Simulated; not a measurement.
Input (RPA@PBE/def2-QZVPP): A basis named .json is the Basis Set Exchange file of that set.

Input:
```yaml
crystal:
  periodic: [false, false, false]
  atoms:
    - {symbol: C, position_ang: [-1.30140524, -1.18480293, 0.04320733]}
    - {symbol: I, position_ang: [0.21068024, 0.19180387, -0.00699469]}
    - {symbol: H, position_ang: [-1.68009966, -1.49242257, 1.00329335]}
    - {symbol: H, position_ang: [-1.67752164, -1.56436514, -0.89181858]}
basis:
  gaussian:
    orbitals: def2-QZVPP.json
hamiltonian:
  xc: pbe
magnetization: {spin_polarized: true, initial_magnetization: 1}
correlation: {method: rpa, electrons: outside_noble_gas}
```

End of the output:

```
WARN dft: RAYON_NUM_THREADS=1 ignored (pool sized by the plan → 1); use --threads N
Functional definition: PBE
integrals: 0.37 GiB planned
1196 factors; integrals over basis functions are off by at most 9.2e-4 eV
mean field: 0.88 GiB planned
mean field evaluation 1: about -9150.8263 eV, gradient 5.6e1 eV
mean field evaluation 2: about -9150.8264 eV, gradient 5.6e1 eV
mean field evaluation 4: about -9166.3374 eV, gradient 1.9e1 eV
mean field evaluation 8: about -9167.5305 eV, gradient 5.8e-1 eV
mean field evaluation 16: about -9167.5325 eV, gradient 2.9e-4 eV
mean field evaluation 32: about -9122.3377 eV, gradient 2.0e1 eV
mean field -9167.53245449 eV, -336.9006037257 hartree, gradient 6.5e-6 eV, S^2 0.754512; 0 other end points of the search recorded, 0 dependent functions left out
10 core orbitals not correlated
reference -9133.06116424 eV, -335.6338071746 hartree; 7, 6 occupied and 182, 183 virtual orbitals, 1196 factors
Total energy: -9148.54508669 eV, -336.2028308294 hartree
```
